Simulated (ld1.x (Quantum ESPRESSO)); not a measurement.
## PBEsol PAW dataset for Cf, scalar-relativistic all-electron reference.

- Element: californium
- Generator: ld1.x (Quantum ESPRESSO) 7.5
- Type: PAW
- Functional: PBEsol
- Relativity: scalar-relativistic
- Frozen core: [Xe] 4f14 5d10 5f9
- Valence charge: 11
- Reference configuration: 6s2 6p6 6d1 7s1.75 7p0 (charge +0.25)
- Partial waves: 6s (bound): rcut 1.65, rcutus 1.90 bohr; 7s (bound): rcut 1.65, rcutus 1.90 bohr; 6p (bound): rcut 2.55, rcutus 2.95 bohr; 7p (bound, empty): rcut 2.55, rcutus 2.95 bohr; 6d (bound): rcut 3.50, rcutus 5.68 bohr; 6d channel at 1.1 Ry: rcut 3.50, rcutus 5.68 bohr
- Local potential: all-electron potential smoothed inside 1.55 bohr (lloc = -1)
- Core correction: Bessel-smoothed model core inside 1.00 bohr
- Augmentation charge: BESSEL, radius 1.75 bohr

Task: Does the generator finish with these settings?

Result: Yes, a potential is produced and its reference levels are reproduced.

Task: Is the overlap operator S = 1 + Σ q|β⟩⟨β| positive definite (Bessel basis up to 400 Ry)?

Result: No: its lowest eigenvalue is -0.463, in the p channel, so the generalised eigenproblem breaks down once the basis is large enough.

Its largest configuration-test error is +28 meV (6s2 6p6 6d1 7s2 7p0). Test run stopped at test 2 of 7 (negative rho).

The ghost test of this file was not conclusive. Its overlap operator is not positive definite in a basis up to 400 Ry (lowest eigenvalue p -0.46), so the file is unfit for use: the generalised eigenproblem breaks down once the basis is large enough, and its test numbers describe a broken file.

The calculation behind this took 3 s of wall time on one thread (processor not recorded).
